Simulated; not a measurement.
`[NH2][Sc]([NH2])[Cl]` + `C[Si](F)(Cl)C#N` → `[NH2][Sc]([NH2])[F]` + `C[Si](Cl)(Cl)C#N`  (redistribution)

Calculated with an electronic-structure code (gas phase, PBE0-D4/def2-TZVP geometries, no zero-point term in ΔE). CCSD(T)/CBS is the MP2 limit (def2-TZVPP, def2-QZVPP) plus CCSD(T) − MP2 in def2-TZVPP, frozen cores. DFT in def2-TZVPP. For Sc outer-core shells are correlated without core-valence functions, which leaves a few kJ/mol of doubt a bond. Scalar relativity is left out up to krypton. Each species was taken in one conformer, which may not be the lowest.

`[NH2][Sc]([NH2])[Cl]`:

```xyz
8

N     0.171    0.203   -1.698
Sc    0.122   -0.625    0.087
N    -0.320    0.563    1.593
Cl    0.562   -2.892    0.400
H     0.381   -0.269   -2.570
H    -0.008    1.175   -1.915
H    -0.386    0.293    2.567
H    -0.523    1.553    1.538
```

`C[Si](F)(Cl)C#N`:

```xyz
9

C    -0.499    0.870    0.782
Si   -0.163   -0.279   -0.605
F    -1.379   -1.265   -0.844
Cl    0.234    0.687   -2.341
C     1.295   -1.350   -0.235
N     2.215   -1.986    0.038
H    -0.704    0.308    1.696
H     0.365    1.516    0.956
H    -1.362    1.498    0.553
```

`[NH2][Sc]([NH2])[F]`:

Z-matrix (Å, degrees):
```
N
Sc 1 1.984
H 1 1.012 2 126.9
H 1 1.013 2 126.1 3 180.0
N 2 1.984 1 118.6 3 -180.0
F 2 1.857 1 120.7 3 0.0
H 5 1.013 2 126.1 1 -0.0
H 5 1.012 2 126.9 1 180.0
```

`C[Si](Cl)(Cl)C#N`:

```xyz
9

C     0.213    0.969    0.812
Si    0.031   -0.121   -0.657
Cl   -1.365    0.587   -1.953
Cl    1.798   -0.381   -1.626
C    -0.536   -1.798   -0.137
N    -0.890   -2.831    0.229
H    -0.745    1.065    1.327
H     0.549    1.961    0.503
H     0.946    0.547    1.502
```

(1) Is it downhill or uphill in electronic energy at CCSD(T)/CBS, and by how much? (Estimate.)

(2) What do these levels give: BLYP-D4, PBE0-D4, CAM-B3LYP-D4, B2PLYP, BHLYP, CCSD/def2-SVP? (Estimate.)

Largest T1 diagnostic among the species: 0.015.

## Answers

(1) The calculation gave: Uphill: ΔE = +45.7 kJ/mol.

(2) The program gave: BLYP-D4 32.7, PBE0-D4 36.6, CAM-B3LYP-D4 42.4, B2PLYP 43.7, BHLYP 53.0, CCSD/def2-SVP 31.9 kJ/mol.

The D4 term adds −4.0 kJ/mol with B3LYP and −2.0 kJ/mol with PBE0; it sums over pairs of atoms, weighted by their polarisabilities, and B3LYP, whose exchange is more repulsive, gets the larger term. From BLYP to BHLYP (50 % exact exchange), in def2-TZVPP and without D4, ΔE moves by +15.2 kJ/mol.

B3LYP here is the variant with VWN-RPA as its local correlation; programs differ in this.

Wall-clock times of runs on species here (8 to 9 atoms): BLYP-D4/def2-TZVPP single point (4 runs), 1.9 to 3.1 s each on 2 to 4 threads; CAM-B3LYP-D4/def2-TZVPP single point (4 runs), 3.4 to 6.5 s each on 2 to 4 threads; B3LYP-D4/def2-TZVPP single point (4 runs), 4.3 to 8.5 s each on 2 to 4 threads; MP2/def2-QZVPP single point (4 runs), 2.9 to 16 s each on 2 to 4 threads, plus one NVIDIA H100 GPU for 2 of the runs; PBE0-D4/def2-TZVP relaxation (4 runs), 8.5 to 28 s each on 2 to 4 threads, plus one NVIDIA H100 GPU for 2 of the runs; PBE0-D4/def2-TZVP vibrational analysis (4 runs), 79 s to 1.9 min each on 2 to 4 threads, plus one NVIDIA H100 GPU for 2 of the runs. They ran on AMD EPYC 7R13 or Arm Neoverse V1 (where recorded). Some hosts and some GPUs were shared, and the program was a development build.
